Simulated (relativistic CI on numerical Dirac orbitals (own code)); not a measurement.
**Electric-dipole transitions in Sg⁹⁷⁺**

Computed by Dirac-Coulomb-Breit CI, separate exchange-only KLI orbitals for each configuration, model QED (radiative potential, 1s self-energy scaled to tabulated hydrogen-like ionisation energies), unscaled Slater integrals (own radial code, finite nucleus).

Configuration list (outside the closed core 1s2): 2s²2p⁵, 2s2p⁶, 2s²2p⁴3s, 2s²2p⁴3p, 2s²2p⁴3d, 2p⁶3s, 2p⁶3p, 2s2p⁵3s, 2p⁶3d, 2s2p⁵3p, 2s²2p⁴4s, 2s²2p⁴4p, 2s2p⁵3d, 2s²2p⁴4d, 2s²2p³3s², 2s²2p⁴4f, 2s²2p³3s3p, 2s²2p⁴5s, 2s²2p³3s3d, 2s²2p⁴5p, 2s²2p³3p², 2s²2p⁴5d, 2s²2p⁴5f, 2s²2p⁴5g, 2s²2p³3p3d, 2s2p⁴3s², 2s²2p³3d², 2s2p⁵4s, 2s2p⁵4p, 2s2p⁴3s3p, 2s2p⁵4d, 2s2p⁵4f, 2s2p⁴3s3d, 2s2p⁴3p², 2s2p⁴3p3d, 2s2p⁵5s. Levels of other configurations are missing.

```tsv
λ vac (Å)	Lower	Upper	A (s⁻¹)	log gf	S velocity/length
0.4444	2s²2p⁵ ²P°3/2 [1]	2s²2p⁴3d ²D3/2 [89]	9.17e+15	0.04	1.00
0.4446	2s²2p⁵ ²P°3/2 [1]	2s²2p⁴3d ²F5/2 [88]	6.52e+15	0.06	1.00
0.6117	2s²2p⁵ ²P°1/2 [2]	2s²2p⁴3d ²P1/2 [100]	1.29e+16	0.16	1.00
0.6118	2s²2p⁵ ²P°3/2 [1]	2s²2p⁴3d ²D5/2 [25]	4.04e+15	0.13	1.00
0.6118	2s²2p⁵ ²P°1/2 [2]	2s²2p⁴3d ²D3/2 [99]	1.19e+16	0.43	1.00
0.6121	2s2p⁶ ²S1/2 [3]	2s2p⁵3d ²P°3/2 [125]	9.03e+15	0.31	0.99
0.6139	2s²2p⁵ ²P°3/2 [1]	2s²2p⁴3d ²P3/2 [24]	8.88e+15	0.30	1.00
0.6139	2s²2p⁵ ²P°3/2 [1]	2s²2p⁴3d ²D5/2 [23]	8.05e+15	0.44	1.00
0.6154	2s2p⁶ ²S1/2 [3]	2s2p⁵3d ²P°1/2 [122]	1.24e+16	0.15	0.99
0.6166	2s2p⁶ ²S1/2 [3]	2s2p⁵3d ²D°3/2 [120]	3.94e+15	-0.05	0.99
1.7315	2s²2p⁴3p ⁴D°7/2 [10]	2s²2p⁴4d ⁴F9/2 [58]	6.34e+14	0.45	1.00
1.7317	2s²2p⁴3p ²D°5/2 [11]	2s²2p⁴4d ²F7/2 [59]	4.90e+14	0.25	1.00
1.7774	2s²2p⁴3d ²F7/2 [15]	2s²2p⁴4f ²G°9/2 [63]	1.28e+15	0.78	1.00
1.7779	2s²2p⁴3d ²D3/2 [19]	2s²2p⁴4f ²F°5/2 [74]	1.22e+15	0.54	0.99
1.7782	2s²2p⁴3d ⁴D5/2 [16]	2s²2p⁴4f ²G°7/2 [64]	9.72e+14	0.57	1.00
1.8769	2s²2p⁴3d ⁴F9/2 [20]	2s²2p⁴4f ⁴G°11/2 [69]	1.28e+15	0.91	1.00
1.8770	2s²2p⁴3d ²F7/2 [21]	2s²2p⁴4f ²G°9/2 [70]	1.12e+15	0.77	1.00
1.8821	2s²2p⁴3d ²D5/2 [25]	2s²2p⁴4f ²F°7/2 [75]	1.26e+15	0.73	0.99
1.8930	2s²2p⁴3d ²D5/2 [23]	2s²2p⁴4f ²F°7/2 [71]	9.58e+14	0.61	0.99
1.8931	2s²2p⁴3d ²P3/2 [24]	2s²2p⁴4f ²D°5/2 [73]	8.37e+14	0.43	0.99
4.0159	2s²2p⁴4d ⁴F9/2 [58]	2s²2p⁴5f ⁴G°11/2 [146]	2.38e+14	0.84	1.00
4.0681	2s²2p⁴4f ²G°9/2 [63]	2s²2p⁴5g ²H11/2 [149]	3.90e+14	1.06	1.00
4.0694	2s²2p⁴4f ²G°7/2 [64]	2s²2p⁴5g ²H9/2 [151]	3.39e+14	0.93	1.00
4.0703	2s²2p⁴4f ²F°5/2 [74]	2s²2p⁴5g ²G7/2 [164]	3.82e+14	0.88	1.00
4.1542	2s²2p⁴4f ⁴G°11/2 [69]	2s²2p⁴5g ⁴H13/2 [156]	3.92e+14	1.15	1.00
4.1549	2s²2p⁴4f ²G°9/2 [70]	2s²2p⁴5g ²H11/2 [157]	3.60e+14	1.05	1.00
4.1567	2s²2p⁴4f ²F°7/2 [75]	2s²2p⁴5g ²G9/2 [165]	3.92e+14	1.01	1.00
4.1587	2s²2p⁴4f ²F°7/2 [71]	2s²2p⁴5g ²G9/2 [158]	3.35e+14	0.94	1.00
4.8133	2s²2p⁴3s ⁴P5/2 [4]	2s²2p⁴3p ⁴D°7/2 [10]	7.43e+13	0.32	1.02
4.8489	2s²2p⁴3p ²D°5/2 [7]	2s²2p⁴3d ²F7/2 [15]	5.28e+13	0.17	1.01
```

Terms are leading LS components. Brackets give the number of a level in order of energy, since labels repeat. The list gives strong lines, with weight on those to low levels, among the lowest 234 of 1520 levels, so that lines to higher ones, which can be the strongest, are missing. Levels whose partners in the same complex of configurations lie outside the list can be far off, and so can their lines. Rates are taken at the computed energies, electric ones in the length gauge. A velocity-to-length ratio far from 1 marks an uncertain rate.

At this charge energies of transitions that change n are usually good to better than 1 %, and those within a shell (Δn = 0) to a few per cent.

LS names give the leading component of a level, which can be under half, so a name can repeat, a term be missing and a line seem to break the LS rules.

Time and hardware: the calculation behind this took 1.6 s of wall time on one thread (processor not recorded).
